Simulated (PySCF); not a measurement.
C6H11FO2.
Atom-mapped SMILES: `[CH3:1][C:2]([CH3:3])([CH2:4][F:5])[CH2:6][O:7][CH:8]=[O:9]` (hydrogens: H10, H11, H12 on C1; H13, H14, H15 on C3; H16, H17 on C4; H18, H19 on C6; H20 on C8)

Computed geometry: GFN2-xTB, gas phase.

(1) Give the optimised bond lengths and angles.

Results:

(1) 
```
                   bond  length (Å)   order
           C1–C2, C2–C3       1.529  single
                  C2–C4       1.534  single
                  C4–F5       1.374  single
                  C2–C6       1.539  single
                  C6–O7       1.430  single
                  O7–C8       1.319  single
                  C8=O9       1.195  double
C1–H10 and 5 like bonds       1.087  single
         C4–H16, C4–H17       1.094  single
         C6–H18, C6–H19       1.094  single
                 C8–H20       1.104  single
```

Bonds in one row agree within 0.01 Å and their mean is given. Orders are formal, as drawn. A selection of angles:
```
   angle  degrees
C1–C2–C3    110.4
C1–C2–C4    108.9
C1–C2–C6    110.5
C3–C2–C6    108.4
C4–C2–C6    108.8
C2–C4–F5    110.8
C2–C6–O7    111.7
C6–O7–C8    117.7
O7–C8–O9    127.4
```

Dihedral angles: C1–C2–C4–F5 -178° (antiperiplanar); C1–C2–C6–O7 -57° (synclinal); C2–C6–O7–C8 110° (anticlinal); C6–O7–C8–O9 0° (synperiplanar). The mirror-image conformer, all signs reversed, is as good.

Of the pairs four or more bonds apart, O9···H18 is among the closest relative to their van der Waals radii: 2.27 Å, 83 % of the sum of Bondi's values. The C–O distances run from 1.195 Å (C8=O9, drawn double) to 1.430 Å (C6–O7, drawn single), a spread of 0.235 Å.

Point group: C1 (no symmetry element, even within 0.4 Å). Whether it is a minimum is left open (no frequencies). One conformer, not necessarily the lowest.

The PBE0/pcSseg-1 NMR shielding run behind this (20 atoms in its input) took 29 s (wall time) on one thread (processor not recorded).
